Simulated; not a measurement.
The rhenium ion Re+, configuration [Kr] 4d10 4f14 5s2 5p5 5d5 6s1 7s1 (not the ground configuration). Method: scalar-relativistic Kohn-Sham, BLYP, spin-polarised, spherical densities, finite nucleus; open shells are filled with parallel spins first (spin-orbit coupling, left out, can overturn this in heavy ions); Fermi nuclear charge, rms radius 5.3698 fm; computed with a radial shooting solver on a logarithmic mesh with Libxc functionals.

X-ray form factor f0, the Fourier transform of the density (f0(0) = 74):

| sin(theta)/lambda (1/angstrom) | f0 (electrons) |
|---|---|
| 0.05 | 72.601 |
| 0.1 | 69.869 |
| 0.15 | 66.753 |
| 0.2 | 63.234 |
| 0.25 | 59.609 |
| 0.3 | 56.126 |
| 0.4 | 49.821 |
| 0.5 | 44.368 |
| 0.6 | 39.655 |
| 0.8 | 31.977 |
| 1 | 26.130 |
| 1.25 | 20.981 |
| 1.5 | 17.710 |
| 2 | 13.994 |

The calculation behind this took 0.51 s of wall time on one thread (processor not recorded).
